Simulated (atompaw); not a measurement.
## PBEsol PAW (atompaw) dataset for tungsten (W), scalar-relativistic all-electron reference.

- Element: tungsten (W)
- Generator: atompaw 4.2.0.5
- Type: PAW
- Functional: PBEsol
- Relativity: scalar-relativistic
- Frozen core: [Kr] 4d10
- Valence charge: 28
- Reference configuration: 4f14 5s2 5p6 5d4 6s2 6p0
- Partial waves: 5s (bound): rc 1.35 bohr; 6s (bound): rc 1.90 bohr; 5p (bound): rc 2.20 bohr; 6p (bound, empty): rc 2.25 bohr; 5d (bound): rc 2.25 bohr; 5d channel at 2.7 Ry: rc 1.85 bohr; 4f (bound): rc 0.75 bohr; 4f channel at -1.75 Ry: rc 0.75 bohr
- Local potential: bessel scheme, radius 2.15 bohr
- Core correction: smooth core density matched at 1.85 bohr
- Augmentation charge: besselshape compensation charge, radius 1.75 bohr; PAW radius 2.25 bohr; waves and projectors: custom rrkj vanderbiltortho

All-electron outer shells of the reference configuration (PBEsol, scalar-relativistic, ld1.x):

```json
{"shell": "4p", "level (eV)": "-423.29", "outermost node (bohr)": "0.24", "outermost maximum (bohr)": "0.44"}
{"shell": "4d", "level (eV)": "-238.27", "outermost node (bohr)": "0.22", "outermost maximum (bohr)": "0.45"}
{"shell": "5s", "level (eV)": "-79.11", "outermost node (bohr)": "0.53", "outermost maximum (bohr)": "0.96"}
{"shell": "5p", "level (eV)": "-43.22", "outermost node (bohr)": "0.57", "outermost maximum (bohr)": "1.09"}
{"shell": "4f", "level (eV)": "-33.24", "outermost node (bohr)": "–", "outermost maximum (bohr)": "0.43"}
{"shell": "6s", "level (eV)": "-5.75", "outermost node (bohr)": "1.28", "outermost maximum (bohr)": "2.64"}
{"shell": "5d", "level (eV)": "-4.51", "outermost node (bohr)": "0.63", "outermost maximum (bohr)": "1.49"}
{"shell": "6p", "level (eV)": "-1.33", "outermost node (bohr)": "1.54", "outermost maximum (bohr)": "3.70"}
```

(1) Estimate the cutoffs (Ry, on a coarse ladder) from which the occupation-weighted sum of valence levels, in a spherical-Bessel basis at the reference potential, stays within 10 and 1 mRy of its value at 400 Ry.

(2) What does a ghost test show?

(3) Is the overlap operator S = 1 + Σ q|β⟩⟨β| positive definite (Bessel basis up to 400 Ry)?

(4) Which valence shell sets the plane-wave cutoff?

## Answers

(1) over 300 Ry and over 300 Ry.

(2) No extra level below or beside the all-electron valence levels (s, p, d, f tested).

(3) Yes: its lowest eigenvalue is 0.08 (p channel).

(4) 4f: its level needs over 300 Ry to come within 1 mRy, against 35 Ry for 5s.

Cost: the atompaw run behind this took 32 s on one thread (processor not recorded).
